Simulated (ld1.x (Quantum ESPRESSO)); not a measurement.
**praseodymium PAW: all-electron and pseudo phase curves**

```json
{
  "Element": "praseodymium (Pr)",
  "Generator": "ld1.x (Quantum ESPRESSO) 7.5",
  "Type": "PAW",
  "Functional": "PBE",
  "Relativity": "scalar-relativistic",
  "Frozen core": "[Kr]",
  "Valence charge": "23",
  "Reference configuration": "4d10 4f2.5 5s2 5p6 5d0.5 6s2 6p0",
  "Partial waves": "5s (bound): rcut 1.90, rcutus 2.15 bohr; 6s (bound): rcut 1.90, rcutus 2.15 bohr; 5p (bound): rcut 2.30, rcutus 2.95 bohr; 6p (bound, empty): rcut 2.30, rcutus 2.95 bohr; 4d (bound): rcut 1.00, rcutus 1.10 bohr; 5d (bound): rcut 1.00, rcutus 1.10 bohr; 4f (bound): rcut 1.50, rcutus 1.80 bohr; 4f channel at 0.75 Ry: rcut 1.50, rcutus 1.80 bohr",
  "Local potential": "all-electron potential smoothed inside 1.35 bohr (lloc = -1)",
  "Core correction": "Bessel-smoothed model core, default radius (core density twice the valence density)",
  "Augmentation charge": "BESSEL, radius 1.00 bohr"
}
```

The phase is arctan(r·u′/u) with u = r·R(r), unwrapped; energies in Ry, scanned from -10 to 5 Ry. A pole is an energy at which the radial function vanishes at the test radius. The pseudo phase is shifted by a multiple of π to meet the all-electron one at the reference energy, and phase errors are pseudo minus all-electron; the curves can meet again beyond the range given. Levels narrower than the energy grid can be missing from the lists of poles.

```csv
channel,radius (bohr),reference energy (Ry),"poles, all-electron","poles, pseudo",unbroken range about the reference energy with phases within 0.05 rad,phase error 1 Ry above the reference energy (rad)
s,3.21,-0.27,"-2.93, 2.11","-2.93, 2.08",below 4.0,-0.001
p,3.21,-0.10,"-1.53, 3.21","-1.50, -1.16, 1.09",-0.8 to 0.2,-1.093
d,3.21,-0.18,0.46,0.46,the whole range,+0.000
f,3.21,-0.26,"-0.22, 2.88","-0.22, 2.87",below 4.4,+0.000
```

Note: ghost state, extra bound levels that the all-electron valence spectrum of the same l lacks: s at -261.4 eV (p not tested). A true bound ghost makes a file unfit for plane-wave use. Its overlap operator is not positive definite in a basis up to 400 Ry (lowest eigenvalue p -0.45), so the file is unfit for use: the generalised eigenproblem breaks down once the basis is large enough, and its test numbers describe a broken file.

Phases in the s channel:

```json
{"E (Ry)": "-10.00", "all-electron": "1.468", "pseudo": "1.468"}
{"E (Ry)": "-9.76", "all-electron": "1.466", "pseudo": "1.466"}
{"E (Ry)": "-9.52", "all-electron": "1.465", "pseudo": "1.465"}
{"E (Ry)": "-9.28", "all-electron": "1.463", "pseudo": "1.463"}
{"E (Ry)": "-9.04", "all-electron": "1.462", "pseudo": "1.462"}
{"E (Ry)": "-8.80", "all-electron": "1.460", "pseudo": "1.460"}
{"E (Ry)": "-8.56", "all-electron": "1.458", "pseudo": "1.458"}
{"E (Ry)": "-8.32", "all-electron": "1.457", "pseudo": "1.457"}
{"E (Ry)": "-8.08", "all-electron": "1.455", "pseudo": "1.455"}
{"E (Ry)": "-7.84", "all-electron": "1.453", "pseudo": "1.453"}
{"E (Ry)": "-7.60", "all-electron": "1.451", "pseudo": "1.451"}
{"E (Ry)": "-7.36", "all-electron": "1.448", "pseudo": "1.448"}
{"E (Ry)": "-7.12", "all-electron": "1.446", "pseudo": "1.446"}
{"E (Ry)": "-6.88", "all-electron": "1.443", "pseudo": "1.443"}
{"E (Ry)": "-6.64", "all-electron": "1.441", "pseudo": "1.441"}
{"E (Ry)": "-6.40", "all-electron": "1.438", "pseudo": "1.438"}
{"E (Ry)": "-6.16", "all-electron": "1.435", "pseudo": "1.435"}
{"E (Ry)": "-5.92", "all-electron": "1.431", "pseudo": "1.431"}
{"E (Ry)": "-5.68", "all-electron": "1.428", "pseudo": "1.428"}
{"E (Ry)": "-5.44", "all-electron": "1.424", "pseudo": "1.424"}
{"E (Ry)": "-5.20", "all-electron": "1.419", "pseudo": "1.419"}
{"E (Ry)": "-4.96", "all-electron": "1.414", "pseudo": "1.414"}
{"E (Ry)": "-4.72", "all-electron": "1.409", "pseudo": "1.409"}
{"E (Ry)": "-4.48", "all-electron": "1.403", "pseudo": "1.403"}
{"E (Ry)": "-4.24", "all-electron": "1.395", "pseudo": "1.395"}
{"E (Ry)": "-4.00", "all-electron": "1.386", "pseudo": "1.386"}
{"E (Ry)": "-3.76", "all-electron": "1.374", "pseudo": "1.374"}
{"E (Ry)": "-3.52", "all-electron": "1.356", "pseudo": "1.356"}
{"E (Ry)": "-3.28", "all-electron": "1.317", "pseudo": "1.317"}
{"E (Ry)": "-3.04", "all-electron": "0.652", "pseudo": "0.654"}
{"E (Ry)": "-2.80", "all-electron": "-1.699", "pseudo": "-1.699"}
{"E (Ry)": "-2.56", "all-electron": "-1.752", "pseudo": "-1.752"}
{"E (Ry)": "-2.32", "all-electron": "-1.778", "pseudo": "-1.778"}
{"E (Ry)": "-2.08", "all-electron": "-1.801", "pseudo": "-1.801"}
{"E (Ry)": "-1.84", "all-electron": "-1.825", "pseudo": "-1.825"}
{"E (Ry)": "-1.60", "all-electron": "-1.854", "pseudo": "-1.854"}
{"E (Ry)": "-1.36", "all-electron": "-1.889", "pseudo": "-1.889"}
{"E (Ry)": "-1.12", "all-electron": "-1.937", "pseudo": "-1.937"}
{"E (Ry)": "-0.88", "all-electron": "-2.005", "pseudo": "-2.006"}
{"E (Ry)": "-0.64", "all-electron": "-2.112", "pseudo": "-2.113"}
{"E (Ry)": "-0.40", "all-electron": "-2.301", "pseudo": "-2.301"}
{"E (Ry)": "-0.16", "all-electron": "-2.679", "pseudo": "-2.679"}
{"E (Ry)": "0.08", "all-electron": "-3.355", "pseudo": "-3.355"}
{"E (Ry)": "0.32", "all-electron": "-3.960", "pseudo": "-3.961"}
{"E (Ry)": "0.56", "all-electron": "-4.271", "pseudo": "-4.272"}
{"E (Ry)": "0.80", "all-electron": "-4.432", "pseudo": "-4.433"}
{"E (Ry)": "1.04", "all-electron": "-4.527", "pseudo": "-4.529"}
{"E (Ry)": "1.28", "all-electron": "-4.590", "pseudo": "-4.592"}
{"E (Ry)": "1.52", "all-electron": "-4.636", "pseudo": "-4.638"}
{"E (Ry)": "1.76", "all-electron": "-4.671", "pseudo": "-4.674"}
{"E (Ry)": "2.00", "all-electron": "-4.701", "pseudo": "-4.704"}
{"E (Ry)": "2.24", "all-electron": "-4.726", "pseudo": "-4.730"}
{"E (Ry)": "2.48", "all-electron": "-4.749", "pseudo": "-4.754"}
{"E (Ry)": "2.72", "all-electron": "-4.771", "pseudo": "-4.778"}
{"E (Ry)": "2.96", "all-electron": "-4.793", "pseudo": "-4.803"}
{"E (Ry)": "3.20", "all-electron": "-4.817", "pseudo": "-4.830"}
{"E (Ry)": "3.44", "all-electron": "-4.843", "pseudo": "-4.861"}
{"E (Ry)": "3.68", "all-electron": "-4.873", "pseudo": "-4.900"}
{"E (Ry)": "3.92", "all-electron": "-4.911", "pseudo": "-4.954"}
{"E (Ry)": "4.16", "all-electron": "-4.962", "pseudo": "-5.035"}
{"E (Ry)": "4.40", "all-electron": "-5.035", "pseudo": "-5.179"}
{"E (Ry)": "4.64", "all-electron": "-5.154", "pseudo": "-5.492"}
{"E (Ry)": "4.88", "all-electron": "-5.380", "pseudo": "-6.255"}
```

Cost: the calculation behind this took 1.9 s of wall time on one thread (processor not recorded).
